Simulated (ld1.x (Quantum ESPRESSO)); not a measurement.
## Building the ultrasoft potential for gallium (PBE, scalar-relativistic).

The input file (ld1.x (Quantum ESPRESSO) 7.5):

```
&input
   title='Ga', zed=31., rel=1, dft='PBE', iswitch=3,
   config='[Ar] 3d10 4s2 4p1 4d-2',
   nld=3, rlderiv=2.95, eminld=-3.0, emaxld=5.0, deld=0.02
 /
 &inputp
   pseudotype=3, tm=.true., lloc=-1, rcloc=2.35,
   nlcc=.false.,
   which_augfun='PSQ', rmatch_augfun_nc=.true.,
   file_pseudopw='Ga.UPF', file_wfcaegen='ae.wfc', file_wfcncgen='nc.wfc', file_beta='beta', file_chi='chi', file_wfcusgen='us.wfc'
 /
5
4S  1  0   2.00   0.00  1.70  2.25  0.0
4S  1  0   0.00   1.10  1.70  2.25  0.0
4P  2  1   1.00   0.00  2.10  2.55  0.0
4P  2  1   0.00   0.45  2.10  2.55  0.0
4D  3  2  -2.00   0.05  2.05  2.70  0.0
 &test
   configts(1)='4s2 4p1'
 /
```

Command:

```bash
ld1.x < Ga.in > Ga.out
```

Output (shortened: banner, matrices, multipoles, cross overlaps and the repeated all-electron block are left out):

```
Program LD1 v.7.5

     !!!!!!!!!!!!!!!!!!! WARNING !!!!!!!!!!!!!!!!!!!!!!!
     Message from routine ld1_readin:
     US requires at least two energies per channel 4D
     !!!!!!!!!!!!!!!!!!!!!!!!!!!!!!!!!!!!!!!!!!!!!!!!!!!
     --------------------------- All-electron run ----------------------------

     Ga
     scalar relativistic calculation

     atomic number is 31.00
     dft =PBE   lsd =0 sic =0 latt =0  beta=0.20 tr2=1.0E-14
     Exchange-correlation= PBE
                           (   1   4   3   4   0   0   0)
     mesh =1205 r(mesh) = 101.09016 a.u. xmin = -7.00 dx = 0.01250
     1 Ry =  13.60569312 eV, c = 137.03599908

     n l     nl                  e(Ry)          e(Ha)          e(eV)
     1 0     1S 1( 2.00)      -751.8885      -375.9443    -10229.9645
     2 0     2S 1( 2.00)       -92.7792       -46.3896     -1262.3250
     2 1     2P 1( 6.00)       -80.7630       -40.3815     -1098.8366
     3 0     3S 1( 2.00)       -10.8870        -5.4435      -148.1258
     3 1     3P 1( 6.00)        -7.2660        -3.6330       -98.8592
     3 2     3D 1(10.00)        -1.4078        -0.7039       -19.1544
     4 0     4S 1( 2.00)        -0.6577        -0.3288        -8.9483
     4 1     4P 1( 1.00)        -0.1896        -0.0948        -2.5791

     final scf error:  1.8E-15 reached in  28 iterations

     Etot =   -3887.879138 Ry,   -1943.939569 Ha,  -52897.290452 eV

     Ekin =    3953.977613 Ry,    1976.988806 Ha,   53796.606016 eV
     Encl =   -9369.232565 Ry,   -4684.616282 Ha, -127474.903072 eV
     Eh   =    1678.315257 Ry,     839.157629 Ha,   22834.642352 eV
     Exc  =    -150.939443 Ry,     -75.469722 Ha,   -2053.635748 eV

     normalization and overlap integrals

     s(1S/1S) =  1.000000  <r> =   0.0486  <r2> =    0.0032  r(max) =   0.0319
     s(2S/2S) =  1.000000  <r> =   0.2178  <r2> =    0.0560  r(max) =   0.1833
     s(2P/2P) =  1.000000  <r> =   0.1907  <r2> =    0.0446  r(max) =   0.1464
     s(3S/3S) =  1.000000  <r> =   0.6518  <r2> =    0.4906  r(max) =   0.5647
     s(3P/3P) =  1.000000  <r> =   0.6791  <r2> =    0.5442  r(max) =   0.5647
     s(3D/3D) =  1.000000  <r> =   0.8106  <r2> =    0.8629  r(max) =   0.5305
     s(4S/4S) =  1.000000  <r> =   2.3423  <r2> =    6.3902  r(max) =   1.8984
     s(4P/4P) =  1.000000  <r> =   3.4262  <r2> =   14.2371  r(max) =   2.5307

     ------------------------ End of All-electron run ------------------------

     --------------------- Generating US pseudopotential ---------------------

      Generating local potential from pseudized AE potential:
      Matching radius rcloc =   2.3500

      Local pseudo, rcloc= 2.377 Estimated cut-off energy=     4.30 Ry
      Wfc-us  4S rcutus= 2.261  Estimated cut-off energy=     9.14 Ry
      Wfc-us  4S rcutus= 2.261  Estimated cut-off energy=    14.47 Ry
      Wfc-us  4P rcutus= 2.563  Estimated cut-off energy=    11.41 Ry
      Wfc-us  4P rcutus= 2.563  Estimated cut-off energy=    12.85 Ry
      Wfc-us  4D rcutus= 2.694  Estimated cut-off energy=    14.11 Ry

     Q pseudized with Bessel functions
     Expected ecutrho=      90.5879 due to l1=  2   l2=  2

     ------------------- End of pseudopotential generation -------------------

     Computing logarithmic derivative in   2.95880
     Computing logarithmic derivative in   2.95880
     Computing the partial wave expansion
     R is outside the sphere for l=    0 j= 0.00
     R is outside the sphere for l=    0 j= 0.00
     R is outside the sphere for l=    1 j= 0.00
     R is outside the sphere for l=    1 j= 0.00
     R is outside the sphere for l=    2 j= 0.00

     ---------------------- Testing the pseudopotential ----------------------

     Ga
     scalar relativistic calculation

     atomic number is 31.00   valence charge is  3.00
     dft =PBE   lsd =0 sic =0 latt =0  beta=0.20 tr2=1.0E-14
     mesh =1205 r(mesh) = 101.09016 xmin = -7.00 dx = 0.01250

     n l     nl             e AE (Ry)        e PS (Ry)    De AE-PS (Ry)
     1 0     4S   1( 2.00)       -0.65769       -0.65769        0.00000
     2 1     4P   1( 1.00)       -0.18956       -0.18956        0.00000

     eps = 1.7E-15  iter =  3

     Etot =   -3887.879138 Ry,   -1943.939569 Ha,  -52897.290452 eV
     Etotps =    -4.191618 Ry,      -2.095809 Ha,     -57.029863 eV

     Ekin =       1.613261 Ry,       0.806631 Ha,      21.949537 eV
     Encl =      -8.023139 Ry,      -4.011569 Ha,    -109.160362 eV
     Ehrt =       3.051889 Ry,       1.525945 Ha,      41.523068 eV
     Ecxc =      -1.266599 Ry,      -0.633299 Ha,     -17.232956 eV
     Epseu=       0.432969 Ry,       0.216485 Ha,       5.890849 eV

     ---------------------- End of pseudopotential test ----------------------
```

Generation and configuration tests took about 2.1 s on one core of a shared server CPU.
